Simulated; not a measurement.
Reactions of C$_{3}$H$_{8}$F$_{3}$HfN (`CC[N](C)[Hf]([F])([F])[F]`).

Gas-phase electronic energies from the program, PBE0-D4/def2-TZVP geometries. CCSD(T)/CBS adds triple-zeta CCSD(T) − MP2 to the extrapolated MP2 energy (def2 sets, frozen cores). This one scheme is used for every species. DFT in def2-TZVPP. Elements past krypton have def2 core potentials. For Hf outer-core shells are correlated without core-valence functions, which leaves a few kJ/mol of doubt a bond. One conformer a species, not always the lowest.

```csv
reaction,CCSD/CBS(def2) (kJ/mol),PBE-D4 (kJ/mol),ωB97X-V (kJ/mol),PBE0-D4 (kJ/mol),CCSD(T)/CBS(def2) (kJ/mol)
`CC[N](C)[Hf]([F])([F])[F]` + `BN[SiH3]` → `CBN[SiH3]` + `C[N](C)[Hf]([F])([F])[F]`,-38,-42,-38,-42,-37
`CC[N](C)[Hf]([F])([F])[F]` + `OCC(F)(F)F` → `FC(F)(F)C[O][Hf]([F])([F])[F]` + ethylmethylamine,-72,-65,-74,-68,-68
`CC[N](C)[Hf]([F])([F])[F]` + HCl → `[F][Hf]([F])([F])[Cl]` + ethylmethylamine,-92,-89,-95,-94,-88
`CC[N](C)[Hf]([F])([F])[F]` + `SBCl` → `[F][Hf]([F])([F])[SH]` + `CCN(C)BCl`,-90,-85,-89,-89,-89
```

Largest T1 diagnostic: 0.016, for `[F][Hf]([F])([F])[SH]`.

Wall-clock times of runs on species here: PBE0-D4/def2-TZVP vibrational analysis (11 runs), 1.5 s to 3.4 min each. They ran on 2 to 4 threads of various AMD EPYC and Arm Neoverse processors (where recorded), plus one NVIDIA H100 GPU for 3 of the runs. Some shared hosts and GPUs; development build.
